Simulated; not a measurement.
All-electron atom: Dy4+ in [Kr] 4d10 4f10 5s2 5p4 (not the ground configuration).

Method: Dirac Kohn-Sham, OLYP, spin-unpolarised, spherical densities, finite nucleus; open shells fill j = l - 1/2 first; Fermi nuclear charge, rms radius 5.2218 fm; computed with a radial shooting solver on a logarithmic mesh with Libxc functionals.

Energy parts (eV):
| part | energy |
|---|---|
| total | -331087.83 |
| kinetic | 363114.60 |
| electron-nucleus | -813689.93 |
| Hartree | 126775.68 |
| exchange-correlation | -7288.18 |

Orbitals (lengths in bohr, moments of r in powers of bohr):
orbital,occ.,eigenvalue (eV),<r>
1s1/2,2,-53630.17,0.02112
2s1/2,2,-8967.740,0.08922
2p1/2,2,-8532.607,0.07437
2p3/2,4,-7732.512,0.08142
3s1/2,2,-2029.560,0.2341
3p1/2,2,-1839.571,0.2237
3p3/2,4,-1673.270,0.2371
3d3/2,4,-1346.810,0.2095
3d5/2,6,-1310.426,0.2136
4s1/2,2,-435.7470,0.5301
4p1/2,2,-360.7708,0.5406
4p3/2,4,-323.6580,0.5713
4d3/2,4,-200.1862,0.6038
4d5/2,6,-193.4642,0.6147
5s1/2,2,-91.1948,1.269
5p1/2,2,-70.0921,1.400
5p3/2,2,-64.7653,1.483
4f5/2,6,-46.5210,0.8119
4f7/2,4,-45.6030,0.8237
5d3/2,0,-36.6324,1.988
5d5/2,0,-36.0673,2.022
6s1/2,0,-32.8670,2.876

The highest occupied level is 4f7/2 at -45.603 eV. Summed over all electrons, <r^2> = 29.82 bohr^2, which gives a Langevin (diamagnetic) susceptibility term of -23.6 x 10^-6 cm^3/mol.

The calculation behind this took 0.21 s (wall time) on one thread (processor not recorded).
